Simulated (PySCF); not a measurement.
C3H3N2 (SMILES [c]1ncc[nH]1), doublet (typed; the unrestricted solution is spin-contaminated), at a GFN2-xTB geometry; HF/6-31G, IEF-PCM(water) (PySCF).

Starting point, a job that works:

Input for PySCF:
```python
from pyscf import gto, scf, solvent

mol = gto.M(
    atom='''
C     0.507063   -1.037653    0.082046
N    -0.768891   -0.961573    0.120872
C    -1.062533    0.372446    0.002425
C     0.098459    1.082365   -0.108291
N     1.115617    0.149898   -0.054888
H    -2.078682    0.710975    0.006453
H     0.290703    2.130380   -0.216653
H     2.102959    0.337426   -0.108773
''',
    basis='6-31g',
    charge=0,
    spin=1,
    verbose=4,
)

mf = scf.UHF(mol)
mf = mf.PCM()
mf.with_solvent.method = 'IEF-PCM'
mf.with_solvent.eps = 78.3553
mf.kernel()
```

It converges to -224.06720 Eh.

Edit:
```diff
 mf.with_solvent.method = 'IEF-PCM'
-mf.with_solvent.eps = 78.3553
+mf.with_solvent.eps = 'water'
 mf.kernel()
```

Task: Predict the outcome of the edited job.

Result: Eps was given the solvent's name. The program stops before any SCF cycle: `TypeError: unsupported operand type(s) for -: 'str' and 'float'`.

Edit:
```diff
 mf = scf.UHF(mol)
-mf = mf.PCM()
-mf.with_solvent.method = 'IEF-PCM'
-mf.with_solvent.eps = 78.3553
+mf.PCM()
 mf.kernel()
```

Task: What happens when this is run?

Result: mf.PCM() returns a new object, which wasn't kept. The run ends without an error, but with the wrong result: -224.05147 Eh against -224.06720 Eh for the correct input (9.87 kcal/mol). Signs: <S^2> 0.96 in place of 0.90.
